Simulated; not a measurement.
`S[CH2][ZnH]` + CH₃NH₂ → `C[NH][ZnH]` + CH₃SH at 600 K and 1 bar (ligand exchange at a Zn–C bond).

Program: an electronic-structure code. Geometries: PBE0-D4/def2-TZVP. ΔE: electronic, gas phase. CCSD(T)/CBS is the MP2 limit (def2-TZVPP, def2-QZVPP) plus CCSD(T) − MP2 in def2-TZVPP, frozen cores. This one scheme is used for every species. Scalar relativity is left out up to krypton. Each species was taken in one conformer, which may not be the lowest.

| species | CCSD(T)/CBS energy (Eh) | H − E (kJ/mol) | S (J/(mol·K)) |
| --- | --- | --- | --- |
| `S[CH2][ZnH]` | -2216.58625 | 154.9 | 375.7 |
| CH₃NH₂ | -95.75281 | 199.3 | 283.8 |
| `C[NH][ZnH]` | -1874.12279 | 200.5 | 368.9 |
| CH₃SH | -438.22835 | 152.3 | 296.8 |

H − E and S are ideal-gas, rigid-rotor, harmonic terms from PBE0-D4/def2-TZVP, for one conformer and one mirror image of each species. 1 Eh = 2625.50 kJ/mol, R = 8.31446 J/(mol·K).

Q: By hand: ΔE, ΔH, ΔS and ΔG.

A: ΔE = (-1874.12279) + (-438.22835) − (-2216.58625) − (-95.75281) = -0.01208 Eh = -31.7 kJ/mol. Δ(H − E) = 200.5 + 152.3 − 154.9 − 199.3 = -1.4, so ΔH = -33.1 kJ/mol. ΔS = 368.9 + 296.8 − 375.7 − 283.8 = 6.2 J/(mol·K). ΔG = -33.1 − 600 × (6.2)/1000 = -36.8 kJ/mol.

Q: By hand: the equilibrium constant, and the temperature at which ΔG would vanish if ΔH and ΔS stayed fixed.

A: log₁₀ K = −ΔG/(RT ln 10) = 3.2. ΔH and −TΔS have one sign here, so there is no such temperature.

The number of gas molecules stays the same, so ΔS is small and ΔH decides. A doubt of 5 kJ/mol in ΔE shifts log₁₀ K by 0.4 here. Other conformers and mirror images would add mixing entropy, several J/(mol·K) or more a flexible species. These are equilibria of isolated gas molecules and say nothing of rates. Largest T1 diagnostic: 0.015 (customary marks: 0.02 for closed shells, 0.045 for open ones).

ΔS is within the doubt of such terms, so its sign, and with it that verdict, could turn.

Wall times of runs on species here (6 to 8 atoms): PBE0-D4/def2-TZVPP single point (4 runs), 0.35 to 4.1 s each on 2 to 4 threads; CCSD(T)/def2-TZVPP single point (2 runs), 1.4 to 7 s each on 2 to 4 threads; MP2/def2-QZVPP single point, 4.9 s on 2 threads; PBE0-D4/def2-TZVP relaxation (4 runs), 2.7 to 29 s each on 2 to 4 threads; CCSD(T)/def2-QZVPP single point, 14 s on 4 threads; PBE0-D4/def2-TZVP vibrational analysis (4 runs), 7.5 s to 1.9 min each on 2 to 4 threads. They ran on various Arm Neoverse and Intel Xeon processors (where recorded). Some hosts were shared with other jobs. The program was a development build.
